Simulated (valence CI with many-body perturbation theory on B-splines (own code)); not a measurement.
**Hyperfine factors and g values of Db LXVI**

Calculated by valence CI with perturbative core correlation (CI+MBPT): four valence electrons over a frozen Dirac-Fock core [Kr], a basis of 9 s, 9 p, 10 d, 8 f, 5 g, 3 h, 1 i functions for each j, with the one-electron correlation potential Σ1 (screened to all orders), the two-electron term Σ2, the three-electron term Σ3, Breit, model QED; selected single and double excitations, second order for the rest (own B-spline code, finite nucleus).

No measured spectrum was set against this ion. As an estimate, large intervals hold to a few tenths of a per cent, small ones and those within an open d or f shell to about a per cent. The list stops below the first excitations out of the core. Only levels of the ground parity were solved; by the run's estimate the other parity begins above the list, which can be wrong where configurations are misplaced.

A/g_I is the dipole constant over the nuclear g factor μ/I (μ in nuclear magnetons, uniformly magnetised nucleus), B/Q the quadrupole constant per barn. Both hold the static response of the core; the bare values leave it out. Large factors of s and p1/2 electrons are usually good to 5 to 10 %; those of open d and f shells near neutrality can be off by tens of per cent, and small factors of p3/2, d and f electrons come from cancelling terms and can be off by a factor of two or in sign, in half-filled shells by more. B is blank for J = 1/2, where it vanishes, and for nearly pure S terms. Energies count from the lowest level. Levels with J = 0 are left out.

Levels are named by their leading jj configuration (3d3/2^4 stands for four electrons in 3d with j = 3/2), which in mixed levels can hold well under half, so a name can repeat and another be missing.

```json
{"Level": "(4d3/2^3 4d5/2) J=1", "E (cm⁻¹)": "876110", "g": "1.491", "A/g_I (MHz)": "-17300", "A/g_I bare": "-13000", "B/Q (MHz/b)": "18200", "B/Q bare": "17300"}
{"Level": "(4d3/2^3 4d5/2) J=4", "E (cm⁻¹)": "940830", "g": "1.046", "A/g_I (MHz)": "68900", "A/g_I bare": "69500", "B/Q (MHz/b)": "-2940", "B/Q bare": "-4120"}
{"Level": "(4d3/2^3 4d5/2) J=2", "E (cm⁻¹)": "961240", "g": "1.163", "A/g_I (MHz)": "46200", "A/g_I bare": "47900", "B/Q (MHz/b)": "88100", "B/Q bare": "85200"}
{"Level": "(4d3/2^3 4d5/2) J=3", "E (cm⁻¹)": "975530", "g": "1.084", "A/g_I (MHz)": "62200", "A/g_I bare": "63200", "B/Q (MHz/b)": "68900", "B/Q bare": "66300"}
{"Level": "(4d3/2^2 4d5/2^2) J=2", "E (cm⁻¹)": "1793600", "g": "1.354", "A/g_I (MHz)": "5280", "A/g_I bare": "8380", "B/Q (MHz/b)": "36400", "B/Q bare": "35200"}
{"Level": "(4d3/2^2 4d5/2^2) J=4", "E (cm⁻¹)": "1816400", "g": "1.127", "A/g_I (MHz)": "53600", "A/g_I bare": "55000", "B/Q (MHz/b)": "-36400", "B/Q bare": "-36000"}
{"Level": "(4d3/2^2 4d5/2^2) J=3", "E (cm⁻¹)": "1824500", "g": "1.195", "A/g_I (MHz)": "39100", "A/g_I bare": "41000", "B/Q (MHz/b)": "13200", "B/Q bare": "12600"}
```

Timing: the calculation behind this took 1.8 min on one thread of Arm Neoverse V1. The host was shared, so the time is rough.
